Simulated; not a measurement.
The numbers below are computed, except where a source is named.
Species: neutral tungsten. Configuration: [Xe] 4f14 5d3.75 6s2 5f0.25 (fractional occupations, a model configuration). Level of theory: Dirac Kohn-Sham, LDA (Slater exchange, VWN5 correlation), spin-unpolarised, spherical densities, finite nucleus; open shells fill j = l - 1/2 first; Fermi nuclear charge, rms radius 5.3658 fm (a radial shooting solver on a logarithmic mesh with Libxc functionals).

Unscreened Slater integrals over Kohn-Sham orbitals (cm^-1). Large and small components are both included. Empty in this configuration: 5d5/2.

integral              value
F0(5f5/2,5f5/2)      5086.4
F2(5f5/2,5f5/2)      3323.1
F4(5f5/2,5f5/2)      2399.5
F0(5f5/2,5d3/2)      5865.3
F2(5f5/2,5d3/2)      24.323
G1(5f5/2,5d3/2)   0.0079523
G3(5f5/2,5d3/2)   0.0043896
F0(5f5/2,6s1/2)      5865.3
G3(5f5/2,6s1/2)    0.021362
F0(5f5/2,4f7/2)      5865.3
F2(5f5/2,4f7/2)      2.4073
F4(5f5/2,4f7/2)   0.0035738
G2(5f5/2,4f7/2)  6.9675e-05
G4(5f5/2,4f7/2)  4.8287e-05
G6(5f5/2,4f7/2)  3.5838e-05
F0(5f5/2,5d5/2)      5865.3
F2(5f5/2,5d5/2)      26.650
F4(5f5/2,5d5/2)     0.36789
G1(5f5/2,5d5/2)    0.010396
G3(5f5/2,5d5/2)   0.0057257
G5(5f5/2,5d5/2)   0.0038637
F0(5d3/2,5d3/2)      100970
F2(5d3/2,5d3/2)       50510
F0(5d3/2,6s1/2)       74508
G2(5d3/2,6s1/2)       21445
F0(5d3/2,4f7/2)      133780
F2(5d3/2,4f7/2)       29356
G3(5d3/2,4f7/2)      9793.4
G5(5d3/2,4f7/2)      7569.1
F0(5d3/2,5d5/2)       98780
F2(5d3/2,5d5/2)       49266
G2(5d3/2,5d5/2)       49214
G4(5d3/2,5d5/2)       31853
F0(6s1/2,6s1/2)       64050
F0(6s1/2,4f7/2)       84393
G3(6s1/2,4f7/2)      2332.5
F0(6s1/2,5d5/2)       73715
G2(6s1/2,5d5/2)       22816
F0(4f7/2,4f7/2)      330970
F2(4f7/2,4f7/2)      159490
F4(4f7/2,4f7/2)      100520
F6(4f7/2,4f7/2)       72444
F0(4f7/2,5d5/2)      128840
F2(4f7/2,5d5/2)       27109
F4(4f7/2,5d5/2)       12387
G1(4f7/2,5d5/2)       10247
G3(4f7/2,5d5/2)      8795.0
G5(4f7/2,5d5/2)      6817.0
F0(5d5/2,5d5/2)       96725
F2(5d5/2,5d5/2)       48187
F4(5d5/2,5d5/2)       31149

The calculation behind this took 0.33 s of wall time on one thread (processor not recorded).
